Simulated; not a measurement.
Valence configurations of the seaborgium ion Sg3+ (all share [Rn]). Method: scalar-relativistic Kohn-Sham, r2SCAN, spin-polarised, spherical densities, finite nucleus; open shells are filled with parallel spins first (spin-orbit coupling, left out, can overturn this in heavy ions); meta-GGA in the generalised Kohn-Sham scheme; Fermi nuclear charge, rms radius 5.97 fm (estimated from 0.836 A^(1/3) + 0.57 fm); computed with a radial shooting solver on a logarithmic mesh with Libxc functionals. Energies are relative to 5f14 6d3; eigenvalues in eV for spin up.

| valence | E (eV) | moment (Bohr magnetons) | e(5f) | e(6d) | e(7p) | e(7s) |
|---|---|---|---|---|---|---|
| 5f14 6d3 | 0.000 | 3 | -58.320 | -30.132 | - | - |
| 5f14 6d2 7p1 | 10.433 | 3 | -62.520 | -32.786 | -22.166 | - |
| 5f13.5 6d3 7s0.5 | 14.441 | 4 | -62.727 | -31.935 | - | -31.741 |
| 5f13.5 6d3 7p0.5 | 19.887 | 4 | -63.682 | -32.564 | -21.340 | - |
| 5f13 6d4 | 29.475 | 5 | -64.768 | -32.168 | - | - |
| 5f13 6d3 7s1 | 30.117 | 5 | -67.184 | -33.705 | - | -33.122 |
| 5f13 6d3 7p1 | 41.488 | 5 | -69.063 | -34.958 | -22.672 | - |
| 5f13 6d2 7p2 | 54.064 | 5 | -73.247 | -37.502 | -24.597 | - |
| 5f12 6d5 | 62.248 | 7 | -71.246 | -34.093 | - | - |
| 5f12 6d3 7s2 | 69.302 | 5 | -76.340 | -36.836 | - | -34.524 |

NIST lists [Rn] 5f14 6d3 as the ground configuration; this level of theory agrees among the configurations tried. The energies are those of spherical high-spin densities, not of single terms.

Cost: 10 timed runs behind this needed 0.43 to 0.49 s of wall time each (median 0.46 s), on one thread (processor not recorded).
